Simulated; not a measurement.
Coupled-cluster diagnostics for ZnMeEt (C₃H₈Zn).

Geometry of the singlet (r2SCAN-D4/def2-SVP):

Cartesian coordinates in Å:
```
Zn 0.522 0.153 -0.643
C 2.317 0.003 -1.355
H 2.633 -1.050 -1.450
H 3.056 0.509 -0.710
H 2.396 0.458 -2.358
C -1.285 0.306 0.067
C -1.481 -0.275 1.472
H -1.980 -0.182 -0.642
H -1.573 1.375 0.058
H -2.521 -0.163 1.830
H -1.247 -1.352 1.513
H -0.836 0.218 2.219
```

Correlated methods freeze 12 core orbitals.

**Question.** Estimate the CCSD(T) correlation energy, the shares of MP2 and (T), T1 and the reference's ⟨S²⟩ for: charge 0, singlet, own geometry in def2-TZVP; and the rough time on 4 threads of Arm Neoverse V1 on a shared host.

**Answer.** 
```json
{"state": "charge 0, singlet, own geometry", "basis": "def2-TZVP", "correlation (eV)": "-26.979", "MP2 share (%)": "96.5", "(T) share (%)": "3.2", "T1": "0.013", "⟨S²⟩ (pure)": "0.00 (0.00)", "wall time": "56 s"}
```
Customary marks for T1 are 0.02 (closed shells), 0.045 (open shells) and about 0.05 (3d metals). T1 stays under 0.02 throughout.
